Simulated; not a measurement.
Values are calculated unless marked as measured or tabulated.
All-electron atom: Al III in [Ne] 3s1. Code: a radial shooting solver on a logarithmic mesh with Libxc functionals. Model: non-relativistic Kohn-Sham, exchange-only PBE, spin-polarised, spherical densities, point nucleus; open shells are filled with parallel spins first.

Normalised radial functions P(r) = r R(r), r in bohr:

r,2s up,2s down
0.008923,0.1869,0.1870
0.01006,0.2075,0.2077
0.01134,0.2300,0.2302
0.01279,0.2543,0.2546
0.01442,0.2805,0.2808
0.01626,0.3085,0.3088
0.01833,0.3381,0.3384
0.02067,0.3692,0.3695
0.0233,0.4014,0.4017
0.02607,0.4320,0.4323
0.02939,0.4647,0.4651
0.03314,0.4967,0.4971
0.03736,0.5269,0.5273
0.04212,0.5538,0.5543
0.0475,0.5761,0.5765
0.05355,0.5917,0.5922
0.06038,0.5987,0.5992
0.06808,0.5945,0.5950
0.07676,0.5768,0.5773
0.08654,0.5429,0.5434
0.09758,0.4904,0.4908
0.11,0.4170,0.4174
0.124,0.3213,0.3216
0.1399,0.2025,0.2027
0.1577,0.0612,0.0613
0.1778,-0.1004,-0.1005
0.2005,-0.2784,-0.2786
0.226,-0.4668,-0.4672
0.2548,-0.6579,-0.6584
0.2873,-0.8420,-0.8426
0.324,-1.0085,-1.0093
0.3653,-1.1465,-1.1474
0.4118,-1.2462,-1.2472
0.4643,-1.3000,-1.3011
0.5236,-1.3039,-1.3050
0.5903,-1.2580,-1.2591
0.6656,-1.1670,-1.1680
0.7504,-1.0397,-1.0403
0.8461,-0.8879,-0.8879
0.954,-0.7249,-0.7241
1.076,-0.5641,-0.5624
1.203,-0.4258,-0.4236
1.356,-0.2980,-0.2957
1.529,-0.1959,-0.1937
1.724,-0.1202,-0.1181
1.944,-0.0683,-0.0664
2.192,-0.0355,-0.0341
2.472,-0.0167,-0.0159
2.787,-0.0071,-0.0066
3.142,-0.0026,-0.0024
3.543,-0.0008,-0.0008
3.994,-0.0002,-0.0002
4.504,-0.0001,0.0000
5.078,0.0000,0.0000
5.725,0.0000,0.0000
6.455,0.0000,0.0000
7.278,0.0000,0.0000

2s up: eigenvalue -126.93 eV, 1 radial node at r = 0.165 bohr, <r> = 0.628 bohr, 90 % of the charge inside 0.994 bohr. 2s down: eigenvalue -126.68 eV, 1 radial node at r = 0.165 bohr, <r> = 0.627 bohr, 90 % of the charge inside 0.992 bohr.

Timing: the calculation behind this took 0.17 s (wall time) on one thread (processor not recorded).
